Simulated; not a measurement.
Species: C IV. Configuration: [He] 2s1.

All-electron calculation, non-relativistic Kohn-Sham, exchange-only PBE, spin-polarised, spherical densities, point nucleus; open shells are filled with parallel spins first. Program: a radial shooting solver on a logarithmic mesh with Libxc functionals.

Energy parts (eV):
| part | energy |
|---|---|
| total | -943.519 |
| kinetic | 943.519 |
| electron-nucleus | -2035.185 |
| Hartree | 254.014 |
| exchange | -105.867 |

Orbitals (lengths in bohr, moments of r in powers of bohr; <r^-3> diverges for s and p1/2):
| orbital | occ. | eigenvalue (eV) | <1/r> | <r^2> | <r^-3> |
|---|---|---|---|---|---|
| 1s up | 1 | -331.1928 | 5.662 | 0.09840 | - |
| 1s down | 1 | -330.0263 | 5.662 | 0.09810 | - |
| 2s up | 1 | -57.2616 | 1.142 | 1.904 | - |

The highest occupied level is 2s up at -57.262 eV. The density falls to 0.001 e/bohr^3 at r = 2.45 bohr.

The run behind this took 0.11 s of wall time on one thread (processor not recorded).
